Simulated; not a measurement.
Problem. Species: Cf80+. Configuration: [Ar] (the NIST ground configuration). All-electron calculation, scalar-relativistic Kohn-Sham, SCAN, spin-polarised, spherical densities, finite nucleus; meta-GGA in the generalised Kohn-Sham scheme; Fermi nuclear charge, rms radius 5.84 fm (estimated from 0.836 A^(1/3) + 0.57 fm). Program: a radial shooting solver on a logarithmic mesh with Libxc functionals. Some entries of the table are withheld. Estimate them.

orbital  occ.  eigenvalue (eV)  r(max) (bohr)
1s          2              (1)       0.007209
2s          2              (2)        0.04353
2p          6        -28240.65            (3)
3s          2        -12997.71         0.1202
3p          6        -11596.06            (4)

Solution. 
(1) 1s eigenvalue (eV): -142928.6
(2) 2s eigenvalue (eV): -33146.42
(3) 2p r(max) (bohr): 0.03787
(4) 3p r(max) (bohr): 0.1230

Cost: the run behind this took 0.2 s of wall time on one thread (processor not recorded).
